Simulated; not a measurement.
Q: Coulomb parameter of the 4d shell of the ruthenium ion Ru2+ in the model configuration [Kr] 4d4.5 5p1.5, as a second difference U = [E(n + 0.5) + E(n - 0.5) - 2 E(n)] / (0.5)^2 with all orbitals relaxed. "Bare": the charge of the atom changes with n. "Screened": the 5p shell takes up the change at fixed total charge, which measures U(4d,4d) + U(5p,5p) - 2 U(4d,5p). Method: scalar-relativistic Kohn-Sham, SCAN, spin-unpolarised, spherical densities, finite nucleus; meta-GGA in the generalised Kohn-Sham scheme; Fermi nuclear charge, rms radius 4.4809 fm; computed with a radial shooting solver on a logarithmic mesh with Libxc functionals. Estimate both.

A: U(bare) = 12.771 eV, U(screened by 5p) = 2.539 eV, against the Slater integral F0(4d,4d) = 17.219 eV with frozen orbitals.

Run times: 5 timed runs behind this took 0.14 s of wall time each, on one thread (processor not recorded).
